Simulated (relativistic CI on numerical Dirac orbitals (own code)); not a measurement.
## Slater and spin-orbit integrals, Rg⁴⁴⁺

Method of calculation: Dirac-Coulomb-Breit CI, orbitals from a KLI potential per configuration, QED by a radiative potential, unscaled Slater integrals (own radial code, finite nucleus).

Slater integrals F^k, G^k are unscaled and averaged over j, outside the closed core [Kr] 4d10; ζ comes from projecting the Hamiltonian with its Breit term on Σ l·s of the shell.

- 4f14.5s2.5p5: ζ(5p) = 1.3281e+06 cm⁻¹; <r>(5p) = 0.4772, <r^2>(5p) = 0.2559 (bohr units).
- 4f14.5s2.5p4.5d: F^2(5p,5p) = 215740, ζ(5p) = 1.3297e+06, F^2(5p,5d) = 205340, G^1(5p,5d) = 251210, G^3(5p,5d) = 161150, ζ(5d) = 132310 cm⁻¹; <r>(5p) = 0.477, <r^2>(5p) = 0.2557, <r>(5d) = 0.5132, <r^2>(5d) = 0.2968 (bohr units).
- 4f14.5s2.5p4.5f: F^2(5p,5p) = 215710, ζ(5p) = 1.331e+06, F^2(5p,5f) = 198690, G^2(5p,5f) = 184070, G^4(5p,5f) = 129740, ζ(5f) = 25550 cm⁻¹; <r>(5p) = 0.4771, <r^2>(5p) = 0.2558, <r>(5f) = 0.529, <r^2>(5f) = 0.3177 (bohr units).

Averages of the first 10 configurations, taken without configuration mixing, which lowers the lowest level and can move excited configurations by several eV; other configurations of the list can lie among them:

```csv
Configuration,Parity,States,Average energy above the lowest level (eV)
4f14.5s2.5p5,odd,6,83.0
4f14.5s2.5p4.5d,even,150,357.0
4f14.5s.5p6,even,2,369.2
4f14.5s2.5p4.5f,odd,210,589.5
4f14.5s.5p5.5d,odd,120,639.4
4f14.5s2.5p4.5g,even,270,796.2
4f14.5s.5p5.5f,even,168,872.5
4f14.5s2.5p3.5d.5f,even,2800,864.5
4f14.5s.5p5.5g,odd,216,1079.2
4f14.5s2.5p4.6s,even,30,681.1
```

Run time: the calculation behind this needed 1.8 s of wall time on one thread of AMD EPYC 7R43 (Zen 3). The host was shared, so the time is rough.
